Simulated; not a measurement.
Results of a calculation; reference values are marked as such.
Fr41+, 46 electrons, occupied as [Kr] 4d10 (the NIST ground configuration). Level of theory: Dirac Kohn-Sham, LDA (Slater exchange, Perdew-Zunger correlation), spin-unpolarised, spherical densities, point nucleus (a radial shooting solver on a logarithmic mesh with Libxc functionals).

Radial electron density D(r) = 4 pi r^2 rho(r):

r (bohr)   D(r) (e/bohr)
0.0005785          7.976
0.0006575          9.586
0.0007472          11.50
0.0008493          13.77
0.0009653          16.44
0.001097           19.57
0.001247           23.23
0.001417           27.48
0.001611           32.37
0.001831           37.96
0.002081           44.27
0.002365           51.33
0.002688           59.12
0.003055           67.57
0.003472           76.56
0.003946           85.91
0.004449           94.76
0.005056           104.0
0.005747           112.5
0.006531           120.0
0.007423           125.8
0.008437           129.6
0.009589           131.1
0.0109             130.3
0.01239            127.5
0.01408            123.3
0.016              119.1
0.01819            116.1
0.02067            115.9
0.02349            119.7
0.0267             127.6
0.03035            138.9
0.03449            151.2
0.0392             161.5
0.04455            166.5
0.05063            164.5
0.05755            156.0
0.06541            144.8
0.07434            136.3
0.08449            134.8
0.09603            141.3
0.1091             150.8
0.124              154.9
0.141              146.3
0.1602             124.1
0.1821             96.04
0.207              73.88
0.2352             65.63
0.2652             69.02
0.3015             75.01
0.3426             73.17
0.3894             60.05
0.4426             40.41
0.503              21.93
0.5717             9.444
0.6498             3.158
0.7385            0.7991
0.8394            0.1483
0.954            0.01946
1.084           0.001729

D(r) has 4 maxima, at r = 0.00974, 0.0456, 0.122, 0.316 bohr, and minima at 0.0195, 0.0812, 0.237 bohr, inside which lie 2.05, 11.09, 29.06 electrons.

Cost: the calculation behind this took 0.11 s of wall time on one thread (processor not recorded).
